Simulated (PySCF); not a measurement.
C₄H₉Te, charge +1, triplet, at a GFN2-xTB geometry of the parent state (a state made from the parent by changing its charge; the spin is typed, not shown lowest) (all electrons, no relativity); HF/3-21G (PySCF).

Here is a job for PySCF.
```python
from pyscf import gto, scf

mol = gto.Mole()
mol.atom = '''
    C    -0.66331377    1.14304183   -1.76050903
    C    -0.21073518   -0.17142730   -1.14920207
    C     1.07045161   -0.64728561   -1.81137420
    C    -1.29892130   -1.22119765   -1.29127904
    Te    0.18266326    0.14859156    0.99611745
    H    -1.57485702    1.50051965   -1.28601586
    H    -0.86423567    1.00858375   -2.82421059
    H     0.10397129    1.90716723   -1.65453128
    H     1.86180646    0.09198474   -1.70610261
    H     1.41144430   -1.58320625   -1.37362790
    H     0.89939701   -0.81258538   -2.87595200
    H    -2.21928867   -0.89654247   -0.81027157
    H    -0.99082253   -2.16508588   -0.84631228
    H    -1.51079272   -1.39638410   -2.34689725
'''
mol.basis = '3-21g'
mol.charge = 1
mol.spin = 2
mol.verbose = 4
mol.build()

mf = scf.UHF(mol)
mf.kernel()
mf.analyze()
```

Output, abridged:

```
PySCF version 2.14.0

[INPUT] verbose = 4
[INPUT] num. atoms = 14
[INPUT] num. electrons = 84
[INPUT] charge = 1
[INPUT] spin (= nelec alpha-beta = 2S) = 2
[INPUT] symmetry False subgroup None
[INPUT] Mole.unit = angstrom
[INPUT] Symbol           X                Y                Z      unit          X                Y                Z       unit  Magmom
[...]
nuclear repulsion = 436.065971894002
number of shells = 51
number of NR pGTOs = 168
number of NR cGTOs = 85
basis = 3-21g
ecp = {}

******** <class 'pyscf.scf.uhf.UHF'> ********
method = UHF
initial guess = minao
damping factor = 0
level_shift factor = 0
DIIS = <class 'pyscf.scf.diis.CDIIS'>
diis_start_cycle = 1
diis_space = 8
diis_damp = 0
SCF conv_tol = 1e-09
SCF conv_tol_grad = None
SCF max_cycles = 50
direct_scf = True
direct_scf_tol = 1e-13
number electrons alpha = 43  beta = 41
Set gradient conv threshold to 3.16228e-05
init E= -6723.13101450241

cycle= 1 E= -6738.22258197844  delta_E= -15.1  |g|= 0.304  |ddm|=  2.5
cycle= 2 E= -6738.29102903907  delta_E= -0.0684  |g|= 0.14  |ddm|= 0.667
cycle= 3 E= -6738.30222973848  delta_E= -0.0112  |g|= 0.042  |ddm|= 0.228
cycle= 4 E= -6738.30414946685  delta_E= -0.00192  |g|= 0.0103  |ddm|= 0.0853
cycle= 5 E= -6738.30442483871  delta_E= -0.000275  |g|= 0.00643  |ddm|= 0.035
cycle= 6 E= -6738.30458294634  delta_E= -0.000158  |g|= 0.0042  |ddm|= 0.0325
cycle= 7 E= -6738.30468831711  delta_E= -0.000105  |g|= 0.00208  |ddm|= 0.0382
cycle= 8 E= -6738.30471515897  delta_E= -2.68e-05  |g|= 0.000719  |ddm|= 0.0248
cycle= 9 E= -6738.30471704141  delta_E= -1.88e-06  |g|= 0.00024  |ddm|= 0.00694
cycle= 10 E= -6738.30471715385  delta_E= -1.12e-07  |g|= 0.000112  |ddm|= 0.00094
cycle= 11 E= -6738.30471718557  delta_E= -3.17e-08  |g|= 2.99e-05  |ddm|= 0.000607
cycle= 12 E= -6738.30471718751  delta_E= -1.94e-09  |g|= 1.03e-05  |ddm|= 0.000121
cycle= 13 E= -6738.30471718774  delta_E= -2.33e-10  |g|= 4.96e-06  |ddm|= 3.65e-05
Extra cycle  E= -6738.30471718776  delta_E= -1.73e-11  |g|= 3.11e-06  |ddm|= 9.33e-06
converged SCF energy = -6738.30471718776  <S^2> = 2.031598  2S+1 = 3.0209919
**** SCF Summaries ****
Total Energy =                       -6738.304717187758797
Nuclear Repulsion Energy =             436.065971894002132
One-electron Energy =               -10123.691048626867996
Two-electron Energy =                 2949.320359545106840
Two-electron Coulomb Energy =         3141.698131413271312
DFT Exchange-Correlation Energy =     -192.377771868164473
**** MO energy ****
                             alpha | beta                alpha | beta
[...]
To work with the spin densities directly, `use mulliken_meta_spin()` only printing them here.

 ** Mulliken spin pop alpha/beta on meta-lowdin orthogonal AOs **
 ** Mulliken Spin Density (per AO)  **
spin_pop of  0 C 1s        0.00000
spin_pop of  0 C 2s        0.00442
spin_pop of  0 C 3s        0.00001
spin_pop of  0 C 2px       0.00285
spin_pop of  0 C 2py       0.00603
spin_pop of  0 C 2pz       0.00568
spin_pop of  0 C 3px      -0.00002
spin_pop of  0 C 3py      -0.00007
spin_pop of  0 C 3pz      -0.00004
spin_pop of  1 C 1s        0.00000
spin_pop of  1 C 2s       -0.01865
spin_pop of  1 C 3s       -0.00050
spin_pop of  1 C 2px      -0.01257
spin_pop of  1 C 2py      -0.01121
spin_pop of  1 C 2pz      -0.12803
spin_pop of  1 C 3px       0.00001
spin_pop of  1 C 3py       0.00002
spin_pop of  1 C 3pz      -0.00095
spin_pop of  2 C 1s        0.00000
spin_pop of  2 C 2s        0.00442
spin_pop of  2 C 3s        0.00001
spin_pop of  2 C 2px       0.00577
spin_pop of  2 C 2py       0.00287
spin_pop of  2 C 2pz       0.00593
spin_pop of  2 C 3px      -0.00007
spin_pop of  2 C 3py      -0.00002
spin_pop of  2 C 3pz      -0.00004
spin_pop of  3 C 1s        0.00000
spin_pop of  3 C 2s        0.00442
spin_pop of  3 C 3s        0.00001
spin_pop of  3 C 2px       0.00542
spin_pop of  3 C 2py       0.00513
spin_pop of  3 C 2pz       0.00403
spin_pop of  3 C 3px      -0.00003
spin_pop of  3 C 3py      -0.00003
spin_pop of  3 C 3pz      -0.00007
spin_pop of  4 Te 1s        0.00000
spin_pop of  4 Te 2s        0.00000
spin_pop of  4 Te 3s        0.00000
spin_pop of  4 Te 4s        0.00004
spin_pop of  4 Te 5s        0.02451
spin_pop of  4 Te 6s        0.00056
spin_pop of  4 Te 2px       0.00000
spin_pop of  4 Te 2py       0.00000
spin_pop of  4 Te 2pz       0.00000
spin_pop of  4 Te 3px       0.00004
spin_pop of  4 Te 3py       0.00004
spin_pop of  4 Te 3pz       0.00001
spin_pop of  4 Te 4px       0.00028
spin_pop of  4 Te 4py       0.00028
spin_pop of  4 Te 4pz       0.00004
spin_pop of  4 Te 5px       0.95559
spin_pop of  4 Te 5py       0.96467
spin_pop of  4 Te 5pz       0.18401
spin_pop of  4 Te 6px       0.00230
spin_pop of  4 Te 6py       0.00232
spin_pop of  4 Te 6pz       0.00074
spin_pop of  4 Te 3dxy     -0.00000
spin_pop of  4 Te 3dyz     -0.00000
spin_pop of  4 Te 3dz^2    -0.00000
spin_pop of  4 Te 3dxz     -0.00000
spin_pop of  4 Te 3dx2-y2    0.00000
spin_pop of  4 Te 4dxy     -0.00000
spin_pop of  4 Te 4dyz     -0.00004
spin_pop of  4 Te 4dz^2    -0.00011
spin_pop of  4 Te 4dxz     -0.00004
spin_pop of  4 Te 4dx2-y2   -0.00001
spin_pop of  5 H 1s       -0.00195
spin_pop of  5 H 2s        0.00005
spin_pop of  6 H 1s       -0.00290
spin_pop of  6 H 2s        0.00004
spin_pop of  7 H 1s       -0.00195
spin_pop of  7 H 2s        0.00005
spin_pop of  8 H 1s       -0.00195
spin_pop of  8 H 2s        0.00005
spin_pop of  9 H 1s       -0.00195
spin_pop of  9 H 2s        0.00005
spin_pop of  10 H 1s       -0.00290
spin_pop of  10 H 2s        0.00004
spin_pop of  11 H 1s       -0.00195
spin_pop of  11 H 2s        0.00005
spin_pop of  12 H 1s       -0.00195
spin_pop of  12 H 2s        0.00005
spin_pop of  13 H 1s       -0.00290
spin_pop of  13 H 2s        0.00004
 ** Mulliken Spin Density (per atom)  **
spin density of  0 C =      0.01886
spin density of  1 C =     -0.17186
spin density of  2 C =      0.01886
spin density of  3 C =      0.01886
spin density of  4 Te =      2.13525
spin density of  5 H =     -0.00190
spin density of  6 H =     -0.00286
spin density of  7 H =     -0.00190
spin density of  8 H =     -0.00190
spin density of  9 H =     -0.00190
spin density of  10 H =     -0.00286
spin density of  11 H =     -0.00190
spin density of  12 H =     -0.00190
spin density of  13 H =     -0.00286
 ** Mulliken pop alpha/beta on meta-lowdin orthogonal AOs **
 ** Mulliken pop       alpha | beta **
In total            43.00000 | 41.00000
 ** Mulliken atomic charges   ( Nelec_alpha | Nelec_beta ) **
charge of  0C =     -0.26968  (     3.14427      3.12541 )
charge of  1C =     -0.05912  (     2.94363      3.11549 )
charge of  2C =     -0.26968  (     3.14427      3.12541 )
charge of  3C =     -0.26968  (     3.14427      3.12541 )
charge of  4Te =      0.85167  (    26.64179     24.50654 )
charge of  5H =      0.10344  (     0.44733      0.44923 )
charge of  6H =      0.13195  (     0.43259      0.43545 )
charge of  7H =      0.10344  (     0.44733      0.44923 )
charge of  8H =      0.10344  (     0.44733      0.44923 )
charge of  9H =      0.10344  (     0.44733      0.44923 )
charge of  10H =      0.13195  (     0.43259      0.43545 )
charge of  11H =      0.10344  (     0.44733      0.44923 )
charge of  12H =      0.10344  (     0.44733      0.44923 )
charge of  13H =      0.13195  (     0.43259      0.43545 )

WARN: System has nonzero charge 1; the dipole moment is origin-dependent.
Location of origin: [0. 0. 0.]

Dipole moment(X, Y, Z, Debye): -0.06799, -0.05531, -0.37077
```
